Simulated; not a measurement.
The promethium ion Pm4+, 57 electrons, occupied as [Xe] 4f3. All-electron calculation, scalar-relativistic Kohn-Sham, OLYP, spin-polarised, spherical densities, finite nucleus; open shells are filled with parallel spins first (spin-orbit coupling, left out, can overturn this in heavy ions); Fermi nuclear charge, rms radius 4.962 fm. Program: a radial shooting solver on a logarithmic mesh with Libxc functionals.

X-ray form factor f0, the Fourier transform of the density (f0(0) = 57):

sin(theta)/lambda (1/angstrom)  f0 (electrons)
0.05                                    56.397
0.1                                     54.691
0.15                                    52.150
0.2                                     49.126
0.25                                    45.948
0.3                                     42.864
0.4                                     37.451
0.5                                     33.110
0.6                                     29.545
0.8                                     23.907
1                                       19.925
1.25                                    16.740
1.5                                     14.524
2                                       10.767

Timing: the calculation behind this took 0.31 s of wall time on one thread (processor not recorded).
